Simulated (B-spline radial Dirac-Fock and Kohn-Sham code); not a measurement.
# How the binding energies of Th²³⁺ add up

System: thorium as Th²³⁺, 1s2 2s2 2p6 3s2 3p6 3d10 4s2 4p6 4d10 4f14 5s2 5p5; nuclear rms radius 5.7848 fm (A = 232).

Level of theory: multi-electron Dirac-Fock with separately optimised hole states, Breit and Lamb-shift corrections added in first order; an atomic code on a B-spline grid. Correlation energy is missing from these numbers. Energies are counted from the vacuum level. Subshells whose hole state is unreliable or did not converge are left out.

All terms are in eV, carry their sign (relaxation lowers the binding energy) and add up to the binding energy; ⟨r⟩ is the mean radius of the orbital in the initial state.

| subshell | −ε (Koopmans) | relaxation | Breit | QED | binding energy | ⟨r⟩ (bohr) |
| --- | --- | --- | --- | --- | --- | --- |
| 1s | 110990.2 | -89.96 | -444.79 | -236.83 | 110218.6 | 0.014 |
| 2s | 21191.6 | -49.33 | -54.65 | -38.62 | 21049.0 | 0.058 |
| 2p1/2 | 20413.0 | -54.87 | -90.19 | -2.61 | 20265.4 | 0.048 |
| 2p3/2 | 16974.7 | -49.32 | -49.09 | -4.90 | 16871.4 | 0.057 |
| 3s | 5792.6 | -23.58 | -10.87 | -9.10 | 5749.0 | 0.152 |
| 3p1/2 | 5440.5 | -25.03 | -18.26 | -0.88 | 5396.3 | 0.143 |
| 3p3/2 | 4643.1 | -22.08 | -9.32 | -1.30 | 4610.4 | 0.161 |
| 3d3/2 | 4085.1 | -25.52 | -8.14 | 0.64 | 4052.1 | 0.139 |
| 3d5/2 | 3922.6 | -24.53 | -5.41 | 0.23 | 3892.9 | 0.144 |
| 4s | 1888.5 | -6.46 | -2.64 | -2.41 | 1877.0 | 0.330 |
| 4p1/2 | 1729.1 | -6.58 | -4.43 | -0.18 | 1718.0 | 0.329 |
| 4d3/2 | 1262.9 | -5.59 | -1.52 | 0.19 | 1256.0 | 0.360 |
| 4d5/2 | 1223.5 | -5.20 | -0.86 | 0.09 | 1217.5 | 0.370 |
| 4f5/2 | 888.8 | -5.88 | -0.20 | 0.17 | 882.9 | 0.358 |
| 4f7/2 | 878.7 | -5.66 | 0.09 | 0.13 | 873.3 | 0.363 |
| 5s | 789.5 | -0.71 | -0.76 | -0.67 | 787.4 | 0.663 |
| 5p | 682.8 | -0.60 | -0.77 | -0.06 | 681.4 | 0.736 |

For the deepest level, K (1s), the Breit terms make up -0.404 % of the binding energy, QED -0.215 % and orbital relaxation -0.082 %.

Going to the tabulated ground configuration of the next ion removes an electron from O2,3 (5p), computed at 681.4 eV. NIST lists 680 ± 30 eV as the ionisation energy of this species (theoretical), -1.41 eV from the computed value, within the stated uncertainty.
